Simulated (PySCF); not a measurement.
Isomers of C3H5Cl2NSi. Theory: TDDFT CAM-B3LYP/def2-SVPD, vertical, gas phase, core orbitals frozen in the response in PySCF 2.14.0, density-fitted response routines. Geometries: GFN2-xTB; one conformer of each isolated species. Triplets are in the Tamm–Dancoff approximation.

A. `N#C[SiH2]CC(Cl)Cl`
B. `C([Si@@H](Cl)CCl)C#N`
C. `N#CC[SiH2]C(Cl)Cl`

Lowest singlet levels (six at most, fewer where fewer were computed) with oscillator strengths:

1. 6.79 eV (f 0.017); 7.12 eV (f 0.003); 7.65 eV (f 0.014); 7.68 eV (f 0.027); 7.86 eV (f 0.017); 7.97 eV (f 0.010); T1 6.10 eV
2. 6.55 eV (f 0.010); 7.01 eV (f 0.001); 7.16 eV (f 0.022); 7.51 eV (f 0.014); 7.59 eV (f 0.003); 7.70 eV (f 0.003); T1 5.93 eV
3. 7.02 eV (f 0.007); 7.07 eV (f 0.004); 7.20 eV (f 0.000); 7.32 eV (f 0.003); 7.51 eV (f 0.011); 7.53 eV (f 0.002); T1 6.00 eV

Question: Which spectrum belongs to which structure?

Answer: 1 = B, 2 = C, 3 = A.
- A: S1 at 7.02 eV, HOMO→LUMO+1 (33%), HOMO→LUMO+2 (23%), HOMO→LUMO (15%); Löwdin shares by element: HOMO chlorine 86%, carbon 5% or more; LUMO carbon 27% or more, silicon 23%, nitrogen 18% (atoms not listed hold the other 32%); HOMO -10.30 and LUMO 0.25 eV.
- B: S1 at 6.79 eV, HOMO→LUMO (77%), HOMO→LUMO+4 (9%); Löwdin shares by element: HOMO chlorine 58%, carbon 19% or more, silicon 10%; LUMO chlorine 41%, silicon 18%, carbon 14% or more (atoms not listed hold the other 27%); HOMO -9.94 and LUMO 0.50 eV.
- C: S1 at 6.55 eV, HOMO→LUMO (81%); Löwdin shares by element: HOMO chlorine 59%, carbon 18% or more, silicon 10%; LUMO chlorine 54%, carbon 18% or more, silicon 12% (atoms not listed hold the other 16%); HOMO -9.85 and LUMO 0.45 eV.

Run times: 3 timed runs behind this (TDDFT CAM-B3LYP/def2-SVPD; inputs of 12 atoms) took 79 to 88 s of wall time each, on one thread of Arm Neoverse N1. The hosts were shared, so the times are rough.
